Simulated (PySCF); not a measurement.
AlF2H4NO, neutral, multiplicity 1. Atoms are numbered in the order given.

```xyz
9

Al    -0.0237    -0.2550     0.0000
F      0.7800    -0.6897    -1.4066
F      0.7800    -0.6897     1.4066
O     -1.7371    -0.2074     0.0000
H     -2.3202    -0.9687     0.0000
N      0.2399     1.7285     0.0000
H     -0.6874     2.1612     0.0000
H      0.7465     2.0484     0.8281
H      0.7465     2.0484    -0.8281
```

Coordinates come from a r2SCAN-D4/def2-SVP optimisation. The values are those of a single conformer.

The numbers are results of PBE/def2-TZVP (PySCF), not measurements.

Atomic charges (e):

```tsv
atom	Mulliken	meta-Löwdin	IAO	Löwdin
Al1	0.61	1.23	1.37	-0.54
F2	-0.36	-0.55	-0.58	-0.03
F3	-0.36	-0.55	-0.58	-0.03
O4	-0.56	-0.80	-0.85	-0.13
H5	0.30	0.34	0.36	0.17
N6	-0.50	-0.50	-0.64	-0.03
H7	0.29	0.28	0.31	0.20
H8	0.28	0.27	0.31	0.19
H9	0.28	0.27	0.31	0.19
```
